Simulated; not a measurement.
The numbers below are computed, except where a source is named.
Species: the beryllium ion Be3+. Configuration: 1s0.5 2s0.5 (fractional occupations, a model configuration). Code: a radial shooting solver on a logarithmic mesh with Libxc functionals. Model: non-relativistic Kohn-Sham, exchange-only LDA, spin-polarised, spherical densities, point nucleus; open shells are filled with parallel spins first.

Radial electron density D(r) = 4 pi r^2 rho(r):

```
   r/bohr * D(r) (the largest magnitude, 1.18, reaches the edge; | marks zero)
  0.02691 |   *
   0.0334 |     *
  0.04146 |       *
  0.05145 |           *
  0.06386 |                *
  0.07925 |                      *
  0.09836 |                             *
   0.1221 |                                     *
   0.1515 |                                             *
    0.188 |                                                   *
   0.2352 |                                                      *
    0.292 |                                                    *
   0.3624 |                                            *
   0.4497 |                                *
   0.5582 |                    *
   0.6927 |             *
   0.8597 |            *
    1.067 |              *
    1.324 |                *
    1.644 |              *
     2.04 |        *
    2.532 |   *
    3.167 |*
    3.931 *
    4.879 *
```

D(r) has 2 maxima, at r = 0.239, 1.33 bohr, and minima at 0.806 bohr, inside which lie 0.52 electrons.

Time and hardware: the calculation behind this took 0.03 s on one thread (processor not recorded).
